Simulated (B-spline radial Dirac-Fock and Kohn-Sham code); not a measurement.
# Binding energies of U⁴⁺ at several levels of theory

System: the U⁴⁺ ion, [Rn] 5f2.

The density-functional columns are spherical, spin-unpolarised Dirac-Kohn-Sham results without Breit or QED terms: −ε is minus the orbital energy of the initial state and ΔSCF the difference of two total energies. The reference in the last column comes from multi-electron Dirac-Fock with separately optimised hole states, Breit and Lamb-shift corrections added in first order. All numbers are from a radial B-spline solver, in eV; a selection of levels is shown. For the 1s level of heavy atoms much of the gap between ΔSCF and the reference is the Breit and QED part, -735.9 eV here; for other levels the error of the functional can be larger.

| level | LDA −ε | LDA ΔSCF | PBE −ε | PBE ΔSCF | Dirac-Fock |
| --- | --- | --- | --- | --- | --- |
| K | 115599.2 | 116370.8 | 115683.9 | 116458.7 | 115639.3 |
| L1 | 21624.9 | 21774.7 | 21638.7 | 21788.2 | 21811.7 |
| L2 | 20882.6 | 21078.7 | 20889.5 | 21085.5 | 20996.1 |
| L3 | 17059.9 | 17212.4 | 17062.9 | 17215.2 | 17214.4 |
| M1 | 5487.8 | 5534.6 | 5491.5 | 5538.1 | 5605.2 |
| M2 | 5144.1 | 5194.9 | 5145.7 | 5196.3 | 5236.9 |
| M3 | 4263.6 | 4307.2 | 4264.1 | 4307.6 | 4358.0 |
| M4 | 3708.3 | 3760.8 | 3708.1 | 3760.5 | 3777.8 |
| M5 | 3529.4 | 3579.5 | 3529.1 | 3579.2 | 3601.9 |
| N1 | 1426.1 | 1448.1 | 1427.9 | 1449.8 | 1496.7 |
| N2 | 1270.3 | 1292.3 | 1271.1 | 1293.2 | 1330.2 |
| N3 | 1040.4 | 1060.6 | 1041.3 | 1061.4 | 1099.1 |
| N4 | 789.2 | 809.5 | 789.3 | 809.6 | 833.0 |
| N5 | 746.9 | 766.7 | 747.0 | 766.8 | 790.5 |
| N6 | 416.4 | 436.9 | 416.0 | 436.5 | 438.7 |
| N7 | 405.4 | 425.7 | 405.0 | 425.2 | 428.0 |
| O1 | 347.1 | 359.1 | 346.9 | 358.9 | 374.8 |
| O2 | 286.3 | 297.9 | 285.9 | 297.5 | 308.0 |
| O3 | 231.4 | 242.2 | 231.4 | 242.2 | 253.8 |
| O4 | 141.7 | 151.7 | 141.5 | 151.5 | 152.5 |
| O5 | 133.5 | 143.3 | 133.4 | 143.1 | 144.3 |
| O6,7 | 39.80 | 47.38 | 39.53 | 47.10 | 44.62 |
| P1 | 84.07 | 91.16 | 83.74 | 90.81 | 93.16 |
| P2 | 65.75 | 72.37 | 65.43 | 72.02 | 70.85 |
| P3 | 55.77 | 61.82 | 55.55 | 61.57 | 60.52 |

**Question.** Order the estimates of the K (1s) level by their distance from the Dirac-Fock value, nearest first.
A. PBE −ε
B. LDA −ε
C. PBE ΔSCF
D. LDA ΔSCF

**Answer.** B (40.1 eV), A (44.7 eV), D (731.6 eV), C (819.4 eV).

An eigenvalue near the reference for a deep level is a cancellation of errors: it lacks relaxation, carries self-interaction and omits Breit and QED terms.

Values without a named source are computed, but for edge energies of neutral atoms, which are taken from tables.
